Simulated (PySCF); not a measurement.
A PySCF script (with the pyscf-properties extension) for the NMR shieldings of `[CH3][Al]([AsH2])[CH2]C(F)=C(F)F`, C$_{4}$H$_{7}$AlAsF$_{3}$, on a GFN2-xTB geometry:

```python
import basis_set_exchange as bse
import numpy as np
from pyscf import gto, dft
from pyscf.prop import nmr

atoms = """
C     2.506720   -0.850312    0.666315
Al    1.113123    0.434965    0.076617
As    0.648243    2.770452    0.466813
C    -0.237128   -0.568820   -1.139857
C    -1.280311   -0.512037   -0.114994
F    -0.754754   -0.667686    1.152474
C    -2.565975   -0.190021   -0.197890
F    -3.194420   -0.007664   -1.360860
F    -3.404257   -0.019260    0.826057
H     2.974594   -1.352515   -0.188849
H     2.118008   -1.646982    1.310915
H     3.318395   -0.369396    1.223833
H    -0.259626    2.617995   -0.742726
H    -0.482456    2.254945    1.334485
H     0.136416   -1.598785   -1.213651
H    -0.644172   -0.285936   -2.110090
"""
names = dict.fromkeys(["C", "Al", "As", "F", "H"], "pcSseg-1")
basis = {el: gto.basis.parse(bse.get_basis(n, elements=[el], fmt="nwchem")) for el, n in names.items()}
mol = gto.M(atom=atoms, basis=basis, charge=0, verbose=0)
mf = dft.RKS(mol, xc="PBE0")
mf.grids.level = 2
mf.grids.alignment = dft.numint.BLKSIZE   # the property module wants whole blocks of grid points
mf.conv_tol = 1e-9
mf.kernel()

calc = nmr.RKS(mf)   # GIAO
C = mf.mo_coeff
Co = C[:, mf.mo_occ > 0]
resp = mf.gen_response(singlet=True, hermi=2)
def vind(x):   # induced exchange potential for any number of trial vectors
    d = np.einsum("pi,xij,qj->xpq", C, 2 * x.reshape(-1, C.shape[1], Co.shape[1]), Co, optimize=True)
    return np.einsum("xpq,pi,qj->xij", resp(d - d.transpose(0, 2, 1)), C, Co, optimize=True).ravel()
mo1, _ = nmr.rhf.solve_mo1(calc, with_cphf=vind)
sigma = calc.kernel(mo1)
for i, s in enumerate(sigma):   # ppm
    print("%2d %-2s %9.2f" % (i, mol.atom_pure_symbol(i), np.trace(s) / 3))
```

Task: Give the expected output.

Result: 
```
 0 C     186.84
 1 Al    278.08
 2 As   2090.39
 3 C     162.38
 4 C      40.10
 5 F     336.44
 6 C      18.99
 7 F     299.78
 8 F     274.74
 9 H      31.41
10 H      31.24
11 H      31.37
12 H      30.06
13 H      30.16
14 H      29.51
15 H      29.84
```

These numbers come from an equivalent density-fitted implementation of the same equations, which agrees with the script to about 0.01 ppm for H and up to a few tenths of a ppm for heavy atoms, so last digits may differ.

Relativistic effects, spin–orbit coupling among them, are left out; they matter for As and for the light atoms bonded to it.

Size and cost of the density-fitted run: 219 basis functions, 100 s wall time on 1 thread of an Arm Neoverse N1, shared host; peak memory 1.1 GiB.
